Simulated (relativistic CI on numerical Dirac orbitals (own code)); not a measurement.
## Inner-shell lines of Bk⁶⁷⁺

Computed by Dirac-Coulomb-Breit CI, KLI orbitals optimised for each configuration, model QED, valence Slater integrals scaled by 0.9 (own radial code, finite nucleus).

Configurations in the expansion (outside the closed core [Ar]): 3d10.4s2, 3d9.4s2.4p, 3d9.4s2.4f, 3d9.4s2.5p, 3d9.4s.4p2, 3d10.4s.4p, 3d9.4s.4p.4f. Levels of other configurations are missing.

The table holds the strongest lines. The upper levels have an inner-shell vacancy. Auger decay, open to those above the ionisation limit, is not computed, and radiative decays to configurations outside the model are missing too. Absolute energies can be off by a few tenths of a per cent, and at this charge the scaling can make term splittings too narrow, so close lines can change order. LS names give the leading component, which can be well under half, for lower levels too. Brackets number the levels in order of energy.

| λ (Å) | Upper | Lower | A (s⁻¹) | gA (s⁻¹) |
| --- | --- | --- | --- | --- |
| 2.96463 | 3d9.4s.4p.4f 3D_1 [118] | 3d10.4s.4p 3P°_0 [2] | 9.37e+14 | 2.81e+15 |
| 2.96453 | 3d9.4s.4p.4f 3D_1 [120] | 3d10.4s.4p 3P°_1 [3] | 9.45e+14 | 2.83e+15 |
| 2.96448 | 3d9.4s.4p.4f 3D_2 [121] | 3d10.4s.4p 3P°_1 [3] | 9.39e+14 | 4.69e+15 |
| 2.96324 | 3d9.4s.4p.4f 3P_2 [249] | 3d10.4s.4p 3P°_2 [4] | 8.37e+14 | 4.18e+15 |
| 2.96315 | 3d9.4s2.4f 1P°_1 [75] | 3d10.4s2 1S_0 [1] | 9.53e+14 | 2.86e+15 |
| 2.96314 | 3d9.4s.4p.4f 3D_3 [250] | 3d10.4s.4p 3P°_2 [4] | 7.10e+14 | 4.97e+15 |
| 2.96273 | 3d9.4s.4p.4f 1D_2 [255] | 3d10.4s.4p 1P°_1 [5] | 9.33e+14 | 4.66e+15 |
| 2.96268 | 3d9.4s.4p.4f 1P_1 [256] | 3d10.4s.4p 1P°_1 [5] | 9.61e+14 | 2.88e+15 |
| 2.96071 | 3d9.4s.4p.4f 3P_1 [254] | 3d10.4s.4p 3P°_2 [4] | 9.21e+14 | 2.76e+15 |
| 2.8266 | 3d9.4s.4p.4f 3D_2 [158] | 3d10.4s.4p 3P°_1 [3] | 4.06e+14 | 2.03e+15 |
| 2.82405 | 3d9.4s.4p.4f 3D_1 [154] | 3d10.4s.4p 3P°_0 [2] | 1.12e+15 | 3.36e+15 |
| 2.82218 | 3d9.4s.4p.4f 3D_2 [162] | 3d10.4s.4p 3P°_1 [3] | 8.18e+14 | 4.09e+15 |
| 2.8216 | 3d9.4s.4p.4f 3P_2 [287] | 3d10.4s.4p 3P°_2 [4] | 8.59e+14 | 4.30e+15 |
| 2.82138 | 3d9.4s.4p.4f 3P_1 [165] | 3d10.4s.4p 3P°_1 [3] | 1.04e+15 | 3.12e+15 |
| 2.82108 | 3d9.4s2.4f 1P°_1 [132] | 3d10.4s2 1S_0 [1] | 1.28e+15 | 3.83e+15 |
| 2.8204 | 3d9.4s.4p.4f 1P_1 [312] | 3d10.4s.4p 1P°_1 [5] | 1.18e+15 | 3.55e+15 |
| 2.8202 | 3d9.4s.4p.4f 3P_1 [292] | 3d10.4s.4p 3P°_2 [4] | 7.37e+14 | 2.21e+15 |
| 2.82001 | 3d9.4s.4p.4f 1D_2 [314] | 3d10.4s.4p 1P°_1 [5] | 1.16e+15 | 5.81e+15 |
| 2.81877 | 3d9.4s.4p.4f 3D_3 [294] | 3d10.4s.4p 3P°_2 [4] | 5.66e+14 | 3.96e+15 |
| 2.81739 | 3d9.4s.4p.4f 3D_3 [299] | 3d10.4s.4p 3P°_2 [4] | 4.27e+14 | 2.99e+15 |

Run time: the calculation behind this took 0.76 s of wall time on one thread (processor not recorded).
